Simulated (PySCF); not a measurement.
H2Si, charge +1, doublet, at a GFN2-xTB geometry (a state made from the parent by changing its charge; the spin is typed, not shown lowest); B3LYP/cc-pVDZ, IEF-PCM(n-hexane) (PySCF).

Here is a job for PySCF.
```python
from pyscf import gto, scf, dft, solvent

mol = gto.M(
    atom='''
Si   -0.00188956    0.07393088    0.00321608
H    -1.33266146   -0.55380383    0.02090851
H     1.35911528   -0.48122846   -0.06593367
''',
    basis='cc-pvdz',
    charge=1,
    spin=1,
    verbose=4,
)

mf = dft.UKS(mol)
mf.xc = 'b3lyp'
mf = mf.PCM()
mf.with_solvent.method = 'IEF-PCM'
mf.with_solvent.eps = 1.8819
mf.kernel()
mf.analyze()
```

Task: Predict the main parts of the log of this PySCF run.

Result: 
```
PySCF version 2.14.0

[INPUT] verbose = 4
[INPUT] num. atoms = 3
[INPUT] num. electrons = 15
[INPUT] charge = 1
[INPUT] spin (= nelec alpha-beta = 2S) = 1
[INPUT] symmetry False subgroup None
[INPUT] Mole.unit = angstrom
[INPUT] Symbol           X                Y                Z      unit          X                Y                Z       unit  Magmom
[INPUT]  1 Si    -0.001889560000   0.073930880000   0.003216080000 AA   -0.003570750896   0.139709115348   0.006077510395 Bohr   0.0
[INPUT]  2 H     -1.332661460000  -0.553803830000   0.020908510000 AA   -2.518365176163  -1.046537565435   0.039511357573 Bohr   0.0
[INPUT]  3 H      1.359115280000  -0.481228460000  -0.065933670000 AA    2.568355650912  -0.909389992746  -0.124596578687 Bohr   0.0

nuclear repulsion = 10.2656951259199
number of shells = 11
number of NR pGTOs = 55
number of NR cGTOs = 28
basis = cc-pvdz
ecp = {}

******** <class 'pyscf.solvent._attach_solvent.PCMUKS'> ********
method = PCMUKS
initial guess = minao
damping factor = 0
level_shift factor = 0
DIIS = <class 'pyscf.scf.diis.CDIIS'>
diis_start_cycle = 1
diis_space = 8
diis_damp = 0
SCF conv_tol = 1e-09
SCF conv_tol_grad = None
SCF max_cycles = 50
direct_scf = True
direct_scf_tol = 1e-13
number electrons alpha = 8  beta = 7
XC library pyscf.dft.libxc version 7.1.2
    S. Lehtola, C. Steigemann, M. J. T. Oliveira, and M. A. L. Marques,  SoftwareX 7, 1–5 (2018)
XC functionals = b3lyp
    P. J. Stephens, F. J. Devlin, C. F. Chabalowski, and M. J. Frisch,  J. Phys. Chem. 98, 11623 (1994)
radial grids:
    Treutler-Ahlrichs [JCP 102, 346 (1995); DOI:10.1063/1.469408] (M4) radial grids

becke partition: Becke, JCP 88, 2547 (1988); DOI:10.1063/1.454033
pruning grids: <function nwchem_prune>
grids dens level: 3
symmetrized grids: False
atomic radii adjust function: <function treutler_atomic_radii_adjust>
small_rho_cutoff = 0
******** <class 'pyscf.solvent.pcm.PCM'> (In testing) ********

WARN: PCM is an experimental feature. It is still in testing.
Features and APIs may be changed in the future.

lebedev_order = 29 (302 grids per sphere)
eps = 1.8819
frozen = False
Set gradient conv threshold to 3.16228e-05
tot grids = 38800
PCM E_diel = -5.21036026900155e-05
Solvent Energy = -5.21036026900155e-05
init E= -290.480024079413

PCM E_diel = -0.0506374445758007
Solvent Energy = -0.0506374445758007
cycle= 1 E= -290.319885455742  delta_E= 0.16  |g|= 0.157  |ddm|= 0.942
PCM E_diel = -0.0501408680057029
Solvent Energy = -0.0501408680057029
cycle= 2 E= -290.341562158918  delta_E= -0.0217  |g|= 0.0686  |ddm|= 0.489
PCM E_diel = -0.0500694213472531
Solvent Energy = -0.0500694213472531
cycle= 3 E= -290.34537896083  delta_E= -0.00382  |g|= 0.0053  |ddm|= 0.11
PCM E_diel = -0.0500785836559245
Solvent Energy = -0.0500785836559245
cycle= 4 E= -290.345410649437  delta_E= -3.17e-05  |g|= 0.00101  |ddm|= 0.0121
PCM E_diel = -0.0500734339854113
Solvent Energy = -0.0500734339854113
cycle= 5 E= -290.345412296529  delta_E= -1.65e-06  |g|= 0.000202  |ddm|= 0.0023
PCM E_diel = -0.0500738512188853
Solvent Energy = -0.0500738512188853
cycle= 6 E= -290.345412348487  delta_E= -5.2e-08  |g|= 3.13e-05  |ddm|= 0.000384
PCM E_diel = -0.0500738030075304
Solvent Energy = -0.0500738030075304
cycle= 7 E= -290.34541235047  delta_E= -1.98e-09  |g|= 7.15e-06  |ddm|= 5.65e-05
PCM E_diel = -0.0500738059106905
Solvent Energy = -0.0500738059106905
cycle= 8 E= -290.345412350566  delta_E= -9.61e-11  |g|= 9.22e-07  |ddm|= 1.42e-05
PCM E_diel = -0.0500738059101964
Solvent Energy = -0.0500738059101964
Extra cycle  E= -290.345412350568  delta_E= -1.53e-12  |g|= 3.46e-07  |ddm|= 2.08e-06
converged SCF energy = -290.345412350568  <S^2> = 0.75140155  2S+1 = 2.0014011
**** SCF Summaries ****
Total Energy =                        -290.345412350567926
Nuclear Repulsion Energy =              10.265695125919935
One-electron Energy =                 -417.087624090636609
Two-electron Energy =                  116.526590420058909
Two-electron Coulomb Energy =          137.869597367943669
DFT Exchange-Correlation Energy =      -21.343006947884753
**** MO energy ****
                             alpha | beta                alpha | beta
MO #1   energy= -66.4073328113622  | -66.4037276549916  occ= 1 | 1
MO #2   energy= -5.54789963522099  | -5.54338302200297  occ= 1 | 1
MO #3   energy= -3.91173017888022  | -3.90911441936573  occ= 1 | 1
MO #4   energy= -3.90747103429839  | -3.8977130429617   occ= 1 | 1
MO #5   energy= -3.90011654498988  | -3.89638446328913  occ= 1 | 1
MO #6   energy= -0.72434694119616  | -0.698241012156323 occ= 1 | 1
MO #7   energy= -0.571196076188911 | -0.555106265779802 occ= 1 | 1
MO #8   energy= -0.42363995150404  | -0.298100011055303 occ= 1 | 0
MO #9   energy= -0.300967440170241 | -0.284750239808783 occ= 0 | 0
MO #10  energy= -0.155477732104144 | -0.143762814166864 occ= 0 | 0
MO #11  energy= -0.0725417426596857 | -0.044176959331655 occ= 0 | 0
MO #12  energy= 0.0700952658543907 | 0.0772140430665074 occ= 0 | 0
MO #13  energy= 0.105636006296902  | 0.108356994023732  occ= 0 | 0
MO #14  energy= 0.142073560999643  | 0.149063619902555  occ= 0 | 0
MO #15  energy= 0.143282511205893  | 0.164665109443965  occ= 0 | 0
MO #16  energy= 0.151504962263205  | 0.174741958954155  occ= 0 | 0

To work with the spin densities directly, `use mulliken_meta_spin()` only printing them here.

 ** Mulliken spin pop alpha/beta on meta-lowdin orthogonal AOs **
 ** Mulliken Spin Density (per AO)  **
spin_pop of  0 Si 1s        0.00000
spin_pop of  0 Si 2s        0.00000
spin_pop of  0 Si 3s        0.16750
spin_pop of  0 Si 4s        0.00100
spin_pop of  0 Si 2px      -0.00000
spin_pop of  0 Si 2py       0.00002
spin_pop of  0 Si 2pz      -0.00001
spin_pop of  0 Si 3px      -0.01214
spin_pop of  0 Si 3py       0.69932
spin_pop of  0 Si 3pz       0.00131
spin_pop of  0 Si 4px       0.00087
spin_pop of  0 Si 4py       0.00550
spin_pop of  0 Si 4pz       0.00001
spin_pop of  0 Si 3dxy     -0.00049
spin_pop of  0 Si 3dyz      0.00000
spin_pop of  0 Si 3dz^2     0.00149
spin_pop of  0 Si 3dxz      0.00001
spin_pop of  0 Si 3dx2-y2    0.00082
spin_pop of  1 H 1s        0.06682
spin_pop of  1 H 2s        0.00039
spin_pop of  1 H 2px       0.00050
spin_pop of  1 H 2py      -0.00031
spin_pop of  1 H 2pz       0.00000
spin_pop of  2 H 1s        0.06681
spin_pop of  2 H 2s        0.00039
spin_pop of  2 H 2px       0.00047
spin_pop of  2 H 2py      -0.00028
spin_pop of  2 H 2pz      -0.00000
 ** Mulliken Spin Density (per atom)  **
spin density of  0 Si =      0.86522
spin density of  1 H =      0.06739
spin density of  2 H =      0.06739
 ** Mulliken pop alpha/beta on meta-lowdin orthogonal AOs **
 ** Mulliken pop       alpha | beta **
pop of  0 Si 1s        1.00000 | 1.00000
pop of  0 Si 2s        0.99989 | 0.99989
pop of  0 Si 3s        0.77879 | 0.61129
pop of  0 Si 4s        0.00647 | 0.00547
pop of  0 Si 2px       0.99997 | 0.99997
pop of  0 Si 2py       0.99997 | 0.99995
pop of  0 Si 2pz       0.99993 | 0.99993
pop of  0 Si 3px       0.44151 | 0.45364
pop of  0 Si 3py       0.71912 | 0.01980
pop of  0 Si 3pz       0.00186 | 0.00054
pop of  0 Si 4px       0.01456 | 0.01369
pop of  0 Si 4py       0.00679 | 0.00130
pop of  0 Si 4pz       0.00006 | 0.00005
pop of  0 Si 3dxy      0.00367 | 0.00415
pop of  0 Si 3dyz      0.00001 | 0.00000
pop of  0 Si 3dz^2     0.00180 | 0.00030
pop of  0 Si 3dxz      0.00002 | 0.00001
pop of  0 Si 3dx2-y2    0.00272 | 0.00191
pop of  1 H 1s        0.50200 | 0.43519
pop of  1 H 2s        0.00613 | 0.00574
pop of  1 H 2px       0.00299 | 0.00249
pop of  1 H 2py       0.00031 | 0.00062
pop of  1 H 2pz       0.00000 | 0.00000
pop of  2 H 1s        0.50201 | 0.43520
pop of  2 H 2s        0.00613 | 0.00574
pop of  2 H 2px       0.00308 | 0.00261
pop of  2 H 2py       0.00022 | 0.00050
pop of  2 H 2pz       0.00001 | 0.00001
In total             8.00000 | 7.00000
 ** Mulliken atomic charges   ( Nelec_alpha | Nelec_beta ) **
charge of  0Si =      0.91097  (     6.97713      6.11190 )
charge of  1H =      0.04452  (     0.51143      0.44404 )
charge of  2H =      0.04450  (     0.51144      0.44406 )

WARN: System has nonzero charge 1; the dipole moment is origin-dependent.
Location of origin: [0. 0. 0.]

Dipole moment(X, Y, Z, Debye):  0.00766, -0.30407, -0.01326
```
